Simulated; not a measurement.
Nudged elastic band run: AlBH5NO

Input file:

```yaml
crystal:
  periodic: [false, false, false]
  atoms:
    - { symbol: "N", position_ang: [0.177363, 1.448426, -1.26219] }
    - { symbol: B, position_ang: [0.766305, 0.585411, -0.30582] }
    - { symbol: O, position_ang: [0.028662, -0.375691, 0.343003] }
    - { symbol: Al, position_ang: [-0.694691, -1.63499, 1.255399] }
    - { symbol: H, position_ang: [-0.809388, 1.410969, -1.521611] }
    - { symbol: H, position_ang: [0.709813, 2.165979, -1.751188] }
    - { symbol: H, position_ang: [1.960607, 0.713291, -0.064706] }
    - { symbol: H, position_ang: [-0.699531, -3.103633, 0.629708] }
    - { symbol: H, position_ang: [-1.35034, -1.255962, 2.660305] }
basis:
  gaussian: { orbitals: def2-SVP }
hamiltonian:
  xc: revpbe
neb:
  order_check: false
  images: 5
  f_tol: 0.05
  max_iterations: 60
  final_atoms:
    - { symbol: "N", position_ang: [0.48403906, 1.64037836, -0.89287161] }
    - { symbol: B, position_ang: [0.22452232, 0.24919326, -0.95243532] }
    - { symbol: O, position_ang: [-0.10655672, -0.46713783, 0.17288358] }
    - { symbol: Al, position_ang: [-0.53920323, -1.53967947, 1.43887962] }
    - { symbol: H, position_ang: [0.73269557, 2.18461988, -1.7170022] }
    - { symbol: H, position_ang: [0.44282178, 2.18430985, -0.02967534] }
    - { symbol: H, position_ang: [0.30450273, -0.31162931, -2.03931082] }
    - { symbol: H, position_ang: [0.63690112, -2.27171787, 2.2319324] }
    - { symbol: H, position_ang: [-2.09092264, -1.71453687, 1.7704997] }
  initial_path:
    images:
      - { positions_ang: [[0.177363, 1.448426, -1.26219], [0.766305, 0.585411, -0.30582], [0.028662, -0.375691, 0.343003], [-0.694691, -1.63499, 1.255399], [-0.809388, 1.410969, -1.521611], [0.709813, 2.165979, -1.751188], [1.960607, 0.713291, -0.064706], [-0.699531, -3.103633, 0.629708], [-1.35034, -1.255962, 2.660305]] }
      - { positions_ang: [[0.15587658, 1.47725286, -1.10482406], [0.69004172, 0.43272281, -0.4575487], [-0.13287036, -0.57399525, -0.01464027], [-0.63787459, -1.5512284, 1.18985116], [-0.5478758, 1.57023031, -1.62267831], [0.47640038, 2.10257592, -1.10629579], [1.88079409, 0.44278706, -0.33050809], [-0.33137877, -2.89338113, 0.98933696], [-1.46431326, -1.05316419, 2.4402071]] }
      - { positions_ang: [[0.13439017, 1.50607973, -0.94745812], [0.61377844, 0.28003463, -0.60927739], [-0.29440273, -0.77229949, -0.37228354], [-0.58105818, -1.4674668, 1.12430332], [-0.28636361, 1.72949161, -1.72374563], [0.24298777, 2.03917285, -0.46140357], [1.80098119, 0.17228313, -0.59631019], [0.03677347, -2.68312926, 1.34896592], [-1.57828651, -0.85036639, 2.2201092]] }
      - { positions_ang: [[0.11290375, 1.53490659, -0.79009219], [0.53751517, 0.12734644, -0.76100609], [-0.45593509, -0.97060374, -0.72992681], [-0.52424177, -1.3837052, 1.05875548], [-0.02485141, 1.88875292, -1.82481294], [0.00957515, 1.97576977, 0.18348864], [1.72116828, -0.09822081, -0.86211228], [0.4049257, -2.47287739, 1.70859488], [-1.69225977, -0.64756858, 2.0000113]] }
      - { positions_ang: [[0.23661552, 1.57006384, -0.82435199], [0.43318422, 0.16796205, -0.82481583], [-0.33947563, -0.80278177, -0.42899001], [-0.52922892, -1.43569662, 1.18546353], [0.22766425, 1.98737524, -1.78887603], [0.15399069, 2.04528313, 0.11243398], [1.24894643, -0.16935698, -1.25451179], [0.48225084, -2.40582422, 1.88304072], [-1.82514739, -1.00322468, 1.92350744]] }
      - { positions_ang: [[0.36032729, 1.6052211, -0.8586118], [0.32885327, 0.20857765, -0.88862558], [-0.22301618, -0.6349598, -0.12805322], [-0.53421608, -1.48768805, 1.31217157], [0.48017991, 2.08599756, -1.75293912], [0.29840624, 2.11479649, 0.04137932], [0.77672458, -0.24049314, -1.64691131], [0.55957598, -2.33877104, 2.05748656], [-1.95803502, -1.35888077, 1.84700357]] }
      - { positions_ang: [[0.48403906, 1.64037836, -0.89287161], [0.22452232, 0.24919326, -0.95243532], [-0.10655672, -0.46713783, 0.17288358], [-0.53920323, -1.53967947, 1.43887962], [0.73269557, 2.18461988, -1.7170022], [0.44282178, 2.18430985, -0.02967534], [0.30450273, -0.31162931, -2.03931082], [0.63690112, -2.27171787, 2.2319324], [-2.09092264, -1.71453687, 1.7704997]] }
```

Command:

```bash
$ dft run input.yaml --threads 1 --pin off --max-ram 2048MiB --backend cpu --events-out ev --progress --plain --runs-dir out
```

Output, in part (warnings, iteration lines, the closing report on the highest movable image, with atoms numbered from 0):

```
NEB end point (image 0): max|allowed force component| = 6.731e-3 eV/Å (the criterion of neb.relax_end_points is 1.000e-2)
NEB end point (image 6): max|allowed force component| = 1.198e-2 eV/Å (the criterion of neb.relax_end_points is 1.000e-2)
NEB iter   1: max|band force component| = 3.774e1 eV/Å  barrier→ = 6.5159 eV  barrier← = 6.5159 eV  Δτ_max = 0.1999 Å  (180 SCF iters)
NEB iter   2: max|band force component| = 5.883e0 eV/Å  barrier→ = 1.6899 eV  barrier← = 1.6899 eV  Δτ_max = 0.2000 Å  (155 SCF iters)
NEB iter   3: max|band force component| = 3.479e0 eV/Å  barrier→ = 1.4511 eV  barrier← = 1.4511 eV  Δτ_max = 0.1979 Å  (144 SCF iters)
NEB iter   4: max|band force component| = 2.255e0 eV/Å  barrier→ = 1.3558 eV  barrier← = 1.3558 eV  Δτ_max = 0.1992 Å  (149 SCF iters)
NEB iter   5: max|band force component| = 1.456e0 eV/Å  barrier→ = 1.1473 eV  barrier← = 1.1473 eV  Δτ_max = 0.1969 Å  (143 SCF iters)
NEB iter   6: max|band force component| = 8.161e-1 eV/Å  barrier→ = 0.9688 eV  barrier← = 0.9688 eV  Δτ_max = 0.1992 Å  (144 SCF iters)
NEB iter   7: max|band force component| = 6.627e-1 eV/Å  barrier→ = 0.8486 eV  barrier← = 0.8486 eV  Δτ_max = 0.1977 Å  (141 SCF iters)
NEB iter   8: max|band force component| = 7.319e-1 eV/Å  barrier→ = 0.7815 eV  barrier← = 0.7815 eV  Δτ_max = 0.1019 Å  (134 SCF iters)
NEB iter   9: max|band force component| = 5.456e-1 eV/Å  barrier→ = 0.7697 eV  barrier← = 0.7697 eV  CI = image 4  Δτ_max = 0.1012 Å  (136 SCF iters)
NEB iter  10: max|band force component| = 4.436e-1 eV/Å  barrier→ = 0.8565 eV  barrier← = 0.8565 eV  CI = image 4  Δτ_max = 0.1015 Å  (136 SCF iters)
NEB iter  11: max|band force component| = 3.510e-1 eV/Å  barrier→ = 0.9166 eV  barrier← = 0.9166 eV  CI = image 4  Δτ_max = 0.1041 Å  (136 SCF iters)
NEB iter  12: max|band force component| = 8.337e-1 eV/Å  barrier→ = 0.9178 eV  barrier← = 0.9178 eV  CI = image 4  Δτ_max = 0.0504 Å  (142 SCF iters)
NEB iter  13: max|band force component| = 2.647e-1 eV/Å  barrier→ = 0.9349 eV  barrier← = 0.9349 eV  CI = image 4  Δτ_max = 0.1002 Å  (139 SCF iters)
NEB iter  14: max|band force component| = 2.051e-1 eV/Å  barrier→ = 0.9457 eV  barrier← = 0.9457 eV  CI = image 4  Δτ_max = 0.1000 Å  (136 SCF iters)
NEB iter  15: max|band force component| = 1.778e-1 eV/Å  barrier→ = 0.9410 eV  barrier← = 0.9410 eV  CI = image 4  Δτ_max = 0.1002 Å  (136 SCF iters)
NEB iter  16: max|band force component| = 1.554e-1 eV/Å  barrier→ = 0.9355 eV  barrier← = 0.9355 eV  CI = image 4  Δτ_max = 0.1001 Å  (135 SCF iters)
NEB iter  17: max|band force component| = 8.164e-1 eV/Å  barrier→ = 0.9283 eV  barrier← = 0.9283 eV  CI = image 4  Δτ_max = 0.0506 Å  (139 SCF iters)
NEB iter  18: max|band force component| = 1.438e-1 eV/Å  barrier→ = 0.9247 eV  barrier← = 0.9247 eV  CI = image 4  Δτ_max = 0.1000 Å  (138 SCF iters)
NEB iter  19: max|band force component| = 3.571e-1 eV/Å  barrier→ = 0.9185 eV  barrier← = 0.9185 eV  CI = image 4  Δτ_max = 0.0501 Å  (136 SCF iters)
NEB iter  20: max|band force component| = 1.847e-1 eV/Å  barrier→ = 0.9161 eV  barrier← = 0.9161 eV  CI = image 4  Δτ_max = 0.0503 Å  (137 SCF iters)
NEB iter  21: max|band force component| = 2.264e-1 eV/Å  barrier→ = 0.9137 eV  barrier← = 0.9137 eV  CI = image 4  Δτ_max = 0.0251 Å  (136 SCF iters)
NEB iter  22: max|band force component| = 9.650e-2 eV/Å  barrier→ = 0.9126 eV  barrier← = 0.9126 eV  CI = image 4  Δτ_max = 0.0501 Å  (140 SCF iters)
NEB iter  23: max|band force component| = 7.183e-2 eV/Å  barrier→ = 0.9105 eV  barrier← = 0.9105 eV  CI = image 4  Δτ_max = 0.0501 Å  (135 SCF iters)
NEB iter  24: max|band force component| = 1.378e-1 eV/Å  barrier→ = 0.9085 eV  barrier← = 0.9085 eV  CI = image 4  Δτ_max = 0.0250 Å  (137 SCF iters)
NEB iter  25: max|band force component| = 5.106e-2 eV/Å  barrier→ = 0.9075 eV  barrier← = 0.9075 eV  CI = image 4  Δτ_max = 0.0499 Å  (140 SCF iters)
NEB iter  26: max|band force component| = 8.458e-2 eV/Å  barrier→ = 0.9063 eV  barrier← = 0.9063 eV  CI = image 4  Δτ_max = 0.0251 Å  (139 SCF iters)
NEB iter  27: max|band force component| = 1.012e-1 eV/Å  barrier→ = 0.9054 eV  barrier← = 0.9054 eV  CI = image 4  Δτ_max = 0.0125 Å  (140 SCF iters)
NEB iter  28: max|band force component| = 3.890e-2 eV/Å  barrier→ = 0.9047 eV  barrier← = 0.9047 eV  CI = image 4  Δτ_max = 0.0000 Å  (274 SCF iters)
Total energy: -10886.01503563 eV, -400.0536737535 hartree
Atom 0 at     0.539709     1.707803    -1.083970 Å, force    -0.006315    -0.006872     0.003985 eV/Å
Atom 1 at     0.460312     0.230895    -0.981923 Å, force     0.006728     0.025523     0.007942 eV/Å
Atom 2 at    -0.074136    -0.412097     0.096006 Å, force     0.015576    -0.020253    -0.019819 eV/Å
Atom 3 at    -0.632676    -1.478883     1.336577 Å, force    -0.004196    -0.003970     0.011738 eV/Å
Atom 4 at    -0.404317     2.109667    -0.968026 Å, force    -0.002024     0.000745     0.000994 eV/Å
Atom 5 at     1.053817     2.076247    -0.267554 Å, force    -0.000585     0.002961    -0.006584 eV/Å
Atom 6 at     0.891031    -0.468781    -1.893547 Å, force    -0.003200    -0.003284     0.000321 eV/Å
Atom 7 at     0.411684    -1.873433     2.473260 Å, force    -0.003562    -0.001130     0.001045 eV/Å
Atom 8 at    -2.156623    -1.937616     1.272077 Å, force    -0.002423     0.006279     0.000379 eV/Å
Dipole moment:    -0.185331    -0.021532     0.394023 e Å
```

The run converged. The profile has 2 maxima (images 2, 4) with wells between them (image 3): this band takes more than one step, which may be the mechanism or a detour left from its start path. A vibrational analysis at the climbing image gives one clearly imaginary mode, 545i cm⁻¹: a first-order saddle point.

Final band (atoms are numbered from 1 in the order of the input):

```json
{"image": "0", "path coordinate (Å)": "0.00", "energy (eV)": "0.00", "height of N1 over the plane of its neighbours (Å)": "0.00"}
{"image": "1", "path coordinate (Å)": "1.56", "energy (eV)": "0.03", "height of N1 over the plane of its neighbours (Å)": "0.00"}
{"image": "2", "path coordinate (Å)": "3.11", "energy (eV)": "0.04", "height of N1 over the plane of its neighbours (Å)": "0.00"}
{"image": "3", "path coordinate (Å)": "4.67", "energy (eV)": "0.01", "height of N1 over the plane of its neighbours (Å)": "0.01"}
{"image": "4", "path coordinate (Å)": "6.22", "energy (eV)": "0.90", "height of N1 over the plane of its neighbours (Å)": "0.42"}
{"image": "5", "path coordinate (Å)": "7.22", "energy (eV)": "0.31", "height of N1 over the plane of its neighbours (Å)": "0.20"}
{"image": "6", "path coordinate (Å)": "8.22", "energy (eV)": "0.00", "height of N1 over the plane of its neighbours (Å)": "0.00"}
```

Run time: 4.4 min on 1 thread of Arm Neoverse V2, on a shared host, peak memory 0.11 GiB.
